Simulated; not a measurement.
Isolated molecules relaxed with PBE0-D4/def2-TZVP; ΔE leaves out vibrations. CCSD(T)/CBS is the MP2 limit (def2-TZVPP, def2-QZVPP) plus CCSD(T) − MP2 in def2-TZVPP, frozen cores. This one scheme is used for every species. Each species was taken in one conformer, which may not be the lowest.

Consider the formal exchange of groups at the Al–H bond: `[NH2][AlH2]` + `COC(=O)C1CC1` → `[NH2][AlH][CH]1CC1` + `COC=O`.

| species | CCSD(T)/CBS(def2) energy (Eh) |
| --- | --- |
| `[NH2][AlH2]` | -299.14566 |
| `COC(=O)C1CC1` | -345.39961 |
| `[NH2][AlH][CH]1CC1` | -415.69758 |
| `COC=O` | -228.84804 |

Task: Work out ΔE.

Result: ΔE = (-415.69758) + (-228.84804) − (-299.14566) − (-345.39961) = -0.00035 Eh = -0.9 kJ/mol.

Largest T1 diagnostic among the species: 0.015.

In def2-TZVPP, CCSD(T) changes the Hartree–Fock value by −7.9 kJ/mol (the triples alone add −0.5 kJ/mol) and MP2 changes it by −10.2 kJ/mol. From PBE to PBE0 (25 % exact exchange), in def2-TZVPP and without D4, ΔE moves by +3.4 kJ/mol.

Wall time of a run on species here: CCSD(T)/def2-QZVPP single point, 77 s. It ran on 2 threads (processor not recorded). Development build of the program.
